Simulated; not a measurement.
`BC(Cl)BN` + CH₄ → `CC(Cl)BN` + BH₃  (formal exchange of groups at a C–B bond)

Gas-phase electronic energies from the program, PBE0-D4/def2-TZVP geometries. CCSD(T)/CBS adds triple-zeta CCSD(T) − MP2 to the extrapolated MP2 energy (def2 sets, frozen cores). This one scheme is used for every species. Functionals use def2-TZVPP. B3LYP here is the variant with VWN-RPA as its local correlation; programs differ in this. One conformer a species, not always the lowest.

```json
{"level": "LDA (SPW92)", "ΔE (kJ/mol)": "74.5", "difference from CCSD(T)/CBS": "15.6"}
{"level": "r2SCAN-D4", "ΔE (kJ/mol)": "68.8", "difference from CCSD(T)/CBS": "9.9"}
{"level": "B97M-V", "ΔE (kJ/mol)": "69.6", "difference from CCSD(T)/CBS": "10.7"}
{"level": "BHLYP-D4", "ΔE (kJ/mol)": "58.8", "difference from CCSD(T)/CBS": "-0.1"}
{"level": "ωB97X-V", "ΔE (kJ/mol)": "59.2", "difference from CCSD(T)/CBS": "0.3"}
{"level": "PBE-QIDH", "ΔE (kJ/mol)": "61.4", "difference from CCSD(T)/CBS": "2.5"}
{"level": "revPBE", "ΔE (kJ/mol)": "70.3", "difference from CCSD(T)/CBS": "11.4"}
{"level": "B3LYP", "ΔE (kJ/mol)": "64.5", "difference from CCSD(T)/CBS": "5.6"}
{"level": "r2SCAN0", "ΔE (kJ/mol)": "65.8", "difference from CCSD(T)/CBS": "6.9"}
{"level": "RPA@PBE/def2-TZVPP", "ΔE (kJ/mol)": "51.4", "difference from CCSD(T)/CBS": "-7.5"}
{"level": "CCSD(T)/def2-SVP", "ΔE (kJ/mol)": "56.5", "difference from CCSD(T)/CBS": "-2.4"}
{"level": "HF/def2-TZVPP", "ΔE (kJ/mol)": "48.8", "difference from CCSD(T)/CBS": "-10.1"}
{"level": "CCSD(T)/def2-TZVPP", "ΔE (kJ/mol)": "57.8", "difference from CCSD(T)/CBS": "-1.1"}
{"level": "MP2/def2-QZVPP", "ΔE (kJ/mol)": "58.8", "difference from CCSD(T)/CBS": "-0.1"}
{"level": "SCS-MP2/def2-QZVPP", "ΔE (kJ/mol)": "55.0", "difference from CCSD(T)/CBS": "-3.9"}
{"level": "MP2/CBS(def2)", "ΔE (kJ/mol)": "59.2", "difference from CCSD(T)/CBS": "0.3"}
{"level": "CCSD(T)/CBS", "ΔE (kJ/mol)": "58.9", "difference from CCSD(T)/CBS": "0"}
```

Question: What do rigid-rotor, harmonic-oscillator terms from PBE0-D4/def2-TZVP frequencies (298.15 K, 1 bar) make of the CCSD(T)/CBS value? (An estimate is asked.)

Answer: Computed: ΔZPE = -1.7 kJ/mol, ΔH = +56.5 kJ/mol, ΔS = -11 J/(mol·K), ΔG = +59.7 kJ/mol. Modes under 50 cm⁻¹ make the entropy rough.

Largest T1 diagnostic among the species: 0.012.

From r2SCAN to r2SCAN0 (25 % exact exchange), in def2-TZVPP and without D4, ΔE moves by −3.3 kJ/mol. Leaving LDA and LC-ωPBE aside and taking each functional with its dispersion term where it has one, the values, not all of them listed here, spread over 11.8 kJ/mol, from BHLYP-D4 to PBE-D4. LDA lies +3.2 kJ/mol from PBE without D4.

CCSD(T)/CBS has its own doubt, a few kJ/mol and more with outer-core shells, so smaller differences from it don't rank the levels.

Wall times of runs on species here (4 to 12 atoms): PBE-D4/def2-TZVPP single point (4 runs), 0.3 to 2.6 s each; PBE0-D4/def2-TZVPP single point (4 runs), 0.25 to 2.9 s each; B97M-V/def2-TZVPP single point (4 runs), 1 to 10 s each; wB97X-V/def2-TZVPP single point (4 runs), 0.75 to 8 s each; CCSD(T)/def2-TZVPP single point (4 runs), 0.55 s to 2.7 min each; PBE0-D4/def2-TZVP vibrational analysis (4 runs), 1.7 s to 2.8 min each. They ran on 2 to 4 threads of Arm Neoverse V1 or Intel Xeon 6975P-C (where recorded). Some hosts were shared, and the program was a development build.
